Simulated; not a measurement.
Te+, 51 electrons, occupied as [Kr] 4d10 5s2 5p3 (the NIST ground configuration).

Method: scalar-relativistic Kohn-Sham, OLYP, spin-polarised, spherical densities, point nucleus; open shells are filled with parallel spins first (spin-orbit coupling, left out, can overturn this in heavy ions); computed with a radial shooting solver on a logarithmic mesh with Libxc functionals.

Energy parts (hartree):
total: -6796.82928
kinetic: 7121.58555
electron-nucleus: -16425.03279
Hartree: 2684.71952
exchange-correlation: -178.10156

Orbitals (lengths in bohr, moments of r in powers of bohr; <r^-3> diverges for s and p1/2; r(max) is where P^2 peaks):
orbital  occ.  eigenvalue (hartree)   r(max)  <r^-3>
1s up       1             -1162.579  0.01794       -
1s down     1             -1162.576  0.01794       -
2s up       1             -178.7099   0.1014       -
2s down     1             -178.7083   0.1014       -
2p up       3             -160.4847  0.08123    5394
2p down     3             -160.4816  0.08123    5394
3s up       1             -35.85134   0.2926       -
3s down     1             -35.84844   0.2926       -
3p up       3             -29.92686   0.2862    1022
3p down     3             -29.92347   0.2862    1022
3d up       5             -20.98115   0.2376   141.0
3d down     5             -20.97791   0.2376   141.0
4s up       1              -6.38243   0.7005       -
4s down     1              -6.37751   0.7007       -
4p up       3              -4.54501   0.7374   194.5
4p down     3              -4.54058   0.7378   194.4
4d up       5              -1.87048   0.8099   19.62
4d down     5              -1.86063   0.8100   19.79
5s up       1              -0.88795    1.790       -
5s down     1              -0.79230    1.754       -
5p up       3              -0.52898    2.107   18.77
5p down     0              -0.43746    2.104   17.41

The highest occupied level is 5p up at -14.394 eV. The density falls to 0.001 e/bohr^3 at r = 4.20 bohr. Summed over all electrons, <r^2> = 48.75 bohr^2, which gives a Langevin (diamagnetic) susceptibility term of -38.6 x 10^-6 cm^3/mol. For comparison, the ionisation energy in NIST's Atomic Spectra Database is 18.6 eV (measured). In exact Kohn-Sham theory the highest level is minus the ionisation energy, but local and semilocal functionals leave it too shallow, through self-interaction and a potential that decays too fast; potentials with the right tail come closer.

Timing: the calculation behind this took 0.32 s (wall time) on one thread (processor not recorded).
